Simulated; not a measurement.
C$_{3}$H$_{4}$SSi, relaxed with RKS PBE0-D4/def2-TZVP from a PBE-D4/def2-SVP geometry. The force threshold is 0.005 eV/Å; the program also tests the step.

Charge 0, multiplicity 1.

Start:

```xyz
9

Si    1.084   -0.481    1.272
C    -0.079    0.416    0.139
C    -0.277    0.687   -1.156
C    -1.248    0.403   -2.050
S    -1.876   -0.037   -0.290
H     1.285   -1.923    0.885
H     2.393    0.252    1.191
H     0.548   -0.423    2.672
H    -1.831    1.105   -2.665
```

| step | energy (eV) | largest force (eV/Å) | largest move (Å) |
| --- | --- | --- | --- |
| 1 | -21874.7684 | 0.868 | 0.000 |
| 2 | -21874.8158 | 0.491 | 0.041 |
| 3 | -21874.8260 | 0.069 | 0.017 |
| 4 | -21874.8264 | 0.045 | 0.006 |
| 5 (rejected) | -21874.8261 | 0.090 | 0.021 |
| 6 | -21874.8268 | 0.017 | 0.010 |
| 7 | -21874.8272 | 0.035 | 0.038 |
| 8 | -21874.8273 | 0.032 | 0.009 |
| 9 | -21874.8274 | 0.015 | 0.004 |
| 10 | -21874.8275 | 0.035 | 0.013 |
| 11 | -21874.8275 | 0.012 | 0.004 |
| 12 | -21874.8276 | 0.005 | 0.004 |
| 13 | -21874.8276 | 0.003 | 0.005 |

End:

```xyz
9

Si    1.083   -0.479    1.269
C    -0.072    0.342    0.104
C    -0.285    0.644   -1.156
C    -1.250    0.433   -2.048
S    -1.852   -0.088   -0.325
H     1.289   -1.914    0.942
H     2.366    0.257    1.163
H     0.539   -0.369    2.644
H    -1.818    1.175   -2.592
```

It took 88 s on 2 threads of an Arm Neoverse V1 on a shared host, with 0.48 GiB of host memory at the peak.
